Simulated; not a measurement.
Species: Cm51+. Configuration: [Kr] 4d9.

Calculated with a radial shooting solver on a logarithmic mesh with Libxc functionals: scalar-relativistic Kohn-Sham, PBE, spin-polarised, spherical densities, finite nucleus; open shells are filled with parallel spins first (spin-orbit coupling, left out, can overturn this in heavy ions); Fermi nuclear charge, rms radius 5.8153 fm.

Energy parts (eV):
part                       energy
total                  -799526.45
kinetic                 966065.26
electron-nucleus      -1921795.95
Hartree                 167205.92
exchange-correlation    -11001.69

Orbitals (lengths in bohr, moments of r in powers of bohr; <r^-3> diverges for s and p1/2; r(max) is where P^2 peaks):
orbital,occ.,eigenvalue (eV),<r^-3>,<r^2>,r(max)
1s up,1,-131230.9,-,0.0002317,0.007511
1s down,1,-131230.9,-,0.0002317,0.007511
2s up,1,-26999.11,-,0.003441,0.04519
2s down,1,-26997.63,-,0.003441,0.04519
2p up,3,-22555.01,57040,0.003148,0.03909
2p down,3,-22553.72,57050,0.003148,0.03909
3s up,1,-8753.760,-,0.02173,0.1279
3s down,1,-8753.032,-,0.02172,0.1279
3p up,3,-7524.828,14360,0.02353,0.1315
3p down,3,-7524.026,14360,0.02353,0.1315
3d up,5,-6543.480,1532,0.01955,0.1076
3d down,5,-6542.233,1532,0.01954,0.1076
4s up,1,-3876.871,-,0.08891,0.2749
4s down,1,-3873.651,-,0.08892,0.2749
4p up,3,-3438.112,4655,0.1003,0.2916
4p down,3,-3434.972,4652,0.1003,0.2916
4d up,5,-3050.751,486.9,0.1012,0.2878
4d down,4,-3047.583,486.8,0.1013,0.2878

The highest occupied level is 4d down at -3047.6 eV. The electron density at the nucleus is 9.642e+06 e/bohr^3 (large components only). For comparison, the ionisation energy in NIST's Atomic Spectra Database is 3050 eV (theoretical). In exact Kohn-Sham theory the highest level is minus the ionisation energy, but local and semilocal functionals leave it too shallow, through self-interaction and a potential that decays too fast; potentials with the right tail come closer.

The run behind this took 0.18 s (wall time) on one thread (processor not recorded).
